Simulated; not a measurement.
```yaml
crystal:
  periodic: [false, false, false]
  atoms:
    - {symbol: Cl, position_ang: [1.607436, -3.748832, -0.752984]}
    - {symbol: Mg, position_ang: [0.762027, -1.768771, -0.353968]}
    - {symbol: O, position_ang: [-0.822921, -1.174642, 0.578231]}
    - {symbol: C, position_ang: [-1.165377, 0.033360, 0.714574]}
    - {symbol: C, position_ang: [-0.485482, 1.150379, 0.232437]}
    - {symbol: C, position_ang: [0.704502, 1.074250, -0.489085]}
    - {symbol: O, position_ang: [1.327928, 0.022651, -0.806283]}
    - {symbol: H, position_ang: [-2.094511, 0.212120, 1.270876]}
    - {symbol: H, position_ang: [-0.903563, 2.128382, 0.428708]}
    - {symbol: H, position_ang: [1.153060, 2.019905, -0.819604]}
basis:
  gaussian: {orbitals: cc-pVTZ, fitting: {mean_field: cc-pVTZ-jkfit}}
magnetization: {spin_polarized: true, initial_magnetization: 2}
hamiltonian: {xc: {name: B97}}
output: {forces: true}
```

```sh
$ dft run in.yaml --threads 4 --pin off --events-out ev --progress --plain --max-ram 11315MiB
```

(1) How does the program answer? (An estimate is asked.)

Results:

(1) The program gave: The program refused the input.
```
Functional definition: B97
Error: <dir> the basis set cc-pVTZ-JKFIT has no functions for Mg
```
